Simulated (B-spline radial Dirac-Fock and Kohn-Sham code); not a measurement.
**Internal conversion coefficients of Rf at 2120 keV**

Z = 104 (rutherfordium), transition energy 2120 keV. These are calculated numbers from a B-spline atomic structure program; the model is a Dirac-Hartree-Slater potential of the neutral atom with a Latter tail (no hole, which puts coefficients of high multipoles low close above an edge), finite nucleus with surface currents. Subshells that would emit electrons below 1 keV are left out, and so is internal pair formation.

| subshell | electron energy (keV) | E1 | E2 | E5 | M3 | M4 |
| --- | --- | --- | --- | --- | --- | --- |
| K | 1962.31 | 0.00142 | 0.00420 | 0.0213 | 0.0366 | 0.0503 |
| L1 | 2088.96 | 0.000233 | 0.000770 | 0.00540 | 0.00802 | 0.0120 |
| L2 | 2089.84 | 2.73e-05 | 0.000206 | 0.00369 | 0.00179 | 0.00320 |
| L3 | 2097.09 | 7.22e-06 | 1.52e-05 | 0.000161 | 9.59e-05 | 0.000324 |
| M1 | 2111.84 | 5.54e-05 | 0.000187 | 0.00139 | 0.00201 | 0.00305 |
| M2 | 2112.26 | 7.44e-06 | 5.71e-05 | 0.00106 | 0.000504 | 0.000910 |
| M3 | 2113.99 | 2.10e-06 | 4.51e-06 | 5.00e-05 | 2.98e-05 | 0.000103 |
| M4 | 2114.66 | 1.08e-08 | 4.16e-08 | 2.15e-06 | 5.38e-07 | 2.20e-06 |
| M5 | 2114.99 | 2.95e-08 | 4.10e-08 | 2.46e-07 | 5.48e-08 | 1.76e-07 |
| total |  | 0.00178 | 0.00554 | 0.0341 | 0.0500 | 0.0715 |

Q: For a pure E5 transition, what fraction of decays emits a photon?

A: 1/(1 + α) = 0.967 with the total α = 0.0341; the total includes the outer subshells that are not listed, and pair formation is not counted.
